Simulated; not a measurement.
Total energies of AlEt2(iBu) (C8H19Al) from the program at PBE0-D4/def2-TZVP, gas phase (1 Eh = 27.2114 eV = 2625.5 kJ/mol). The reference geometry is relaxed at PBE-D4/def2-SVP.

```xyz
28

Al    0.026    0.500    0.191
C     1.100    1.258   -1.298
C     0.590    2.549   -1.958
H     1.170    0.444   -2.061
H     2.152    1.378   -0.951
H     1.196    2.853   -2.839
H    -0.459    2.450   -2.308
H     0.604    3.406   -1.252
C    -1.823    1.169    0.485
C    -1.909    2.615    1.013
H    -2.362    0.480    1.173
H    -2.367    1.101   -0.486
H    -2.958    2.963    1.138
H    -1.421    2.728    2.005
H    -1.415    3.338    0.330
C     0.794   -0.903    1.384
C     0.708   -2.343    0.822
C     1.650   -2.544   -0.372
C    -0.735   -2.706    0.446
H     0.243   -0.854    2.351
H     1.854   -0.661    1.624
H     1.031   -3.056    1.617
H     1.366   -1.888   -1.225
H     1.626   -3.591   -0.739
H     2.699   -2.301   -0.107
H    -1.108   -2.058   -0.382
H    -1.429   -2.572    1.302
H    -0.823   -3.755    0.096
```

```
                 state                    geometry  energy (Eh)
      charge 0 singlet                   reference   -558.35157
      charge 1 doublet                   reference   -558.03642
      charge 1 doublet  relaxed at PBE-D4/def2-SVP   -558.05929
free Al atom (doublet)                           –   -242.24894
 free C atom (triplet)                           –    -37.80537
 free H atom (doublet)                           –     -0.50104
```

Q: Work out the vertical ionisation energy to the doublet.

A: E(charge 1 doublet) − E(charge 0 singlet) = -558.03642 − (-558.35157) = 0.31515 Eh = 8.58 eV. For comparison, −ε of the highest occupied level is 6.84 eV at this level, 1.74 eV less.

Q: How much does the charge 1 doublet relax, and what is the adiabatic ionisation energy?

A: Relaxation: -558.03642 − (-558.05929) = 0.02287 Eh = 0.62 eV. Adiabatic ionisation energy: 0.29228 Eh = 7.95 eV, without zero-point energy. 

Q: What is the binding energy per atom against free atoms?

A: Atoms: 1 × (-242.24894) + 8 × (-37.80537) + 19 × (-0.50104) = -554.21166 Eh. Binding: -554.21166 − (-558.35157) = 4.13991 Eh = 112.65 eV, or 4.02 eV for each of 28 atoms (no zero-point energy, no counterpoise term).

Run times: 3 timed runs behind this (PBE0-D4/def2-TZVP single point; inputs of 28 atoms) needed 8.5 to 22 s of wall time each, on one NVIDIA H100 GPU, with 2 threads of AMD EPYC 7R13. Launch command: `dft run in.yaml --threads 2 --pin off --events-out ev --progress --plain --max-ram 32768MiB --backend cuda --devices 0, --max-vram 18GiB`. The hosts and some GPUs were shared, and the program was a development build.
